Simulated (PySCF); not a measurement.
**Two-photon absorption: `c1c(OC)ccc(B(O)O)c1`, C$_{7}$H$_{9}$BO$_{3}$**

Geometry:
| atom | x (Å) | y (Å) | z (Å) |
| --- | --- | --- | --- |
| C1 | 3.141 | -0.544 | -0.514 |
| O2 | 2.118 | -1.443 | -0.192 |
| C3 | 0.852 | -0.989 | -0.116 |
| C4 | -0.127 | -1.934 | 0.226 |
| C5 | -1.454 | -1.554 | 0.326 |
| C6 | -1.865 | -0.228 | 0.091 |
| B7 | -3.376 | 0.160 | 0.217 |
| O8 | -3.862 | 1.417 | -0.012 |
| O9 | -4.265 | -0.807 | 0.576 |
| C10 | -0.869 | 0.693 | -0.249 |
| C11 | 0.475 | 0.338 | -0.357 |
| H12 | 3.002 | -0.104 | -1.517 |
| H13 | 3.217 | 0.274 | 0.224 |
| H14 | 4.077 | -1.117 | -0.505 |
| H15 | 0.192 | -2.962 | 0.409 |
| H16 | -2.209 | -2.297 | 0.595 |
| H17 | -3.184 | 2.048 | -0.267 |
| H18 | -5.161 | -0.457 | 0.619 |
| H19 | -1.126 | 1.741 | -0.443 |
| H20 | 1.214 | 1.093 | -0.625 |

Theory: TDDFT CAM-B3LYP/def2-SVPD excited states, vertical, gas phase (PySCF 2.14.0). Geometry: PBE0-D3(BJ)/def2-SVP.

Problem. Give the one- and two-photon strengths of the lowest singlets.

Solution. δ for parallel linear polarisation; σ at the peak of a Lorentzian of half width 0.1 eV, single beam; Ω is circular over linear.
| state | E (eV) | f | photon λ (nm) | δ (au) | σ (GM) | Ω | main |
| --- | --- | --- | --- | --- | --- | --- | --- |
| S1 | 5.12 | 0.016 | 484 | 3 | 0.03 | 0.54 | HOMO→LUMO+2 0.58, HOMO−1→LUMO 0.29 |
| S2 | 5.51 | 0.274 | 450 | 274 | 3.04 | 0.81 | HOMO→LUMO 0.79, HOMO−1→LUMO+2 0.08 |
| S3 | 6.15 | 0.000 | 403 | 13 | 0.18 | 1.50 | HOMO→LUMO+1 0.86 |
| S4 | 6.53 | 0.343 | 380 | 25.5 | 0.40 | 0.81 | HOMO−1→LUMO 0.64, HOMO→LUMO+2 0.31 |
| S5 | 6.70 | 0.020 | 370 | 31.6 | 0.52 | 1.50 | HOMO→LUMO+3 0.67, HOMO→LUMO+4 0.13 |
| S6 | 6.84 | 0.705 | 363 | 74.9 | 1.28 | 0.70 | HOMO−1→LUMO+2 0.86, HOMO→LUMO 0.09 |

Among these, the strongest one-photon state is S6, the strongest two-photon state S2, with a dipole change of 2.6 D (relaxed, norm of the difference vector).

Run time: the PySCF run behind this (20 atoms in its input) took 2.8 min of wall time on one thread of Arm Neoverse V1. The host was shared, so the time is rough.
